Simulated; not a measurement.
Program: an electronic-structure code. Geometries: PBE0-D4/def2-TZVP. ΔE: electronic, gas phase. CBS: MP2 limit from def2 TZ/QZ plus the TZ coupled-cluster correction, frozen cores. This one scheme is used for every species. DFT in def2-TZVPP. For Ge outer-core shells are correlated without core-valence functions, which leaves a few kJ/mol of doubt a bond. Scalar relativity is left out up to krypton. One conformer a species, not always the lowest.

Reaction (formal exchange of groups at the Al–N bond): `[AlH2][NH][AlH2]` + `[CH3][GeH2][CH3]` → `[CH3][GeH2][CH2][AlH2]` + `[NH2][AlH2]`

| level | ΔE (kJ/mol) | difference from CCSD(T)/CBS |
| --- | --- | --- |
| PBE-D4 | 80.0 | -10.4 |
| r2SCAN-D4 | 87.6 | -2.8 |
| ωB97M-V | 89.2 | -1.2 |
| PBE | 82.2 | -8.2 |
| PBE0 | 84.7 | -5.7 |
| MP2/def2-TZVPP | 95.1 | 4.7 |
| CCSD/def2-TZVPP | 96.6 | 6.2 |
| MP2/def2-QZVPP | 93.3 | 2.9 |
| SCS-MP2/def2-QZVPP | 98.0 | 7.6 |
| HF/CBS(def2) | 113.5 | 23.1 |
| CCSD(T)/CBS | 90.4 | 0 |

Largest T1 diagnostic among the species: 0.012.

The D4 term adds −3.6 kJ/mol with B3LYP and −2.1 kJ/mol with PBE0; it sums over pairs of atoms, weighted by their polarisabilities, and B3LYP, whose exchange is more repulsive, gets the larger term. In def2-TZVPP, CCSD(T) changes the Hartree–Fock value by −19.0 kJ/mol (the triples alone add −2.7 kJ/mol) and MP2 changes it by −17.8 kJ/mol.

B3LYP here is the variant with VWN-RPA as its local correlation; programs differ in this.

CCSD(T)/CBS has its own doubt, a few kJ/mol and more with outer-core shells, so smaller differences from it don't rank the levels.

Wall times of runs on species here (6 to 13 atoms): PBE-D4/def2-TZVPP single point (4 runs), 1.7 to 3.9 s each on 2 to 4 threads; B97M-V/def2-TZVPP single point (3 runs), 4.9 to 12 s each on 2 threads; PBE0-D4/def2-TZVP relaxation (4 runs), 10 s to 3.3 min each on 2 to 4 threads; PBE0-D4/def2-TZVP vibrational analysis (3 runs), 46 s to 4.2 min each on 2 threads. They ran on Arm Neoverse V1 or Intel Xeon at 2.8 GHz (where recorded). Some hosts were shared, so the times are rough. The program was a development build.
